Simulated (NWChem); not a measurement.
System: C₂HCl₂ cation

The following NWChem deck was run.

```
start job
memory heap 200 mb stack 900 mb global 1100 mb
charge 1
geometry units angstroms noautoz
  Cl    -0.260444    -2.080120     0.000000
  C      0.242298    -0.602786     0.000000
  C      0.678684     0.621104     0.000000
  Cl    -0.324744     1.980280     0.000000
  H      1.778086     0.755737     0.000000
end
basis spherical
  Cl library 6-31g*
  C library 6-31g*
  H library 6-31g*
end
dft
  xc b3lyp
  iterations 150
  mulliken
end
task dft energy
```

Coordinates come from a PBE0/def2-SVP optimisation.

Question: What results follow from this input? (B3LYP/6-31G* (spherical d).) Quantities: energy (Ha); highest occupied level (eV); orbital gap (eV).

Answer: 
```
Quantity                      Result
---------------------------  -------
energy (Ha)                  -996.77
highest occupied level (eV)   -13.57
orbital gap (eV)                3.09
```
